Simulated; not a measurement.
Final energies of CuH in kcal/mol relative to the state "singlet", each level at its own relaxed geometry (unnamed code in def2-TZVP; open shells unrestricted; singlets unrestricted at PBE, unrestricted at r2SCAN, unrestricted at B3LYP (VWN5), unrestricted at PBE0). An optimiser finds the nearest stationary point, so a lower structure may exist.

The multiplicity alone is fixed; the levels may sit in different spatial states of the open shells. CCSD(T) was run as well and is left out as doubtful (T1 = 0.069).

The structure taken as zero, at PBE0/def2-TZVP:

```xyz
2

Cu     0.0110    -0.0314    -0.7418
H     -0.0110     0.0314     0.7418
```
Charge 0, spin multiplicity 1.

| state | ends at PBE0 as | PBE | r2SCAN | B3LYP (VWN5) | PBE0 |
|---|---|---|---|---|---|
| singlet | bonds of the start (C∞v) | 0.0 | 0.0 | 0.0 | 0.0 |
| triplet | bonds of the start (C∞v) | 57.1 | 51.1 | 56.2 | … |

Question: Estimate the withheld PBE0 energies.

Answer: 
- triplet, PBE0: 53.9
